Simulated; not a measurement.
Question: The plutonium ion Pu26+, 68 electrons, occupied as [Xe] 4f14. All-electron calculation, non-relativistic Kohn-Sham, PBE, spin-polarised, spherical densities, point nucleus; relativity is left out, which matters for an element this heavy. Program: a radial shooting solver on a logarithmic mesh with Libxc functionals. Some entries of the table are withheld. Estimate them.

| orbital | occ. | eigenvalue (eV) | <r> (bohr) |
|---|---|---|---|
| 1s | 2 | -105721.7 | 0.01608 |
| 2s | 2 | -18969.27 | (1) |
| 2p | 6 | -18388.86 | 0.05669 |
| 3s | 2 | (2) | (3) |
| 3p | 6 | -5015.687 | (4) |
| 3d | 10 | -4484.768 | 0.1370 |
| 4s | 2 | (5) | 0.3529 |
| 4p | 6 | -1688.047 | 0.3515 |
| 4d | 10 | -1440.599 | 0.3457 |
| 4f | 14 | (6) | 0.3280 |
| 5s | 2 | -839.0153 | 0.6757 |
| 5p | 6 | -782.2226 | 0.6907 |

Answer: 
(1) 2s <r> (bohr): 0.06725
(2) 3s eigenvalue (eV): -5300.445
(3) 3s <r> (bohr): 0.1670
(4) 3p <r> (bohr): 0.1583
(5) 4s eigenvalue (eV): -1820.844
(6) 4f eigenvalue (eV): -1097.660

The calculation behind this took 0.2 s of wall time on one thread (processor not recorded).
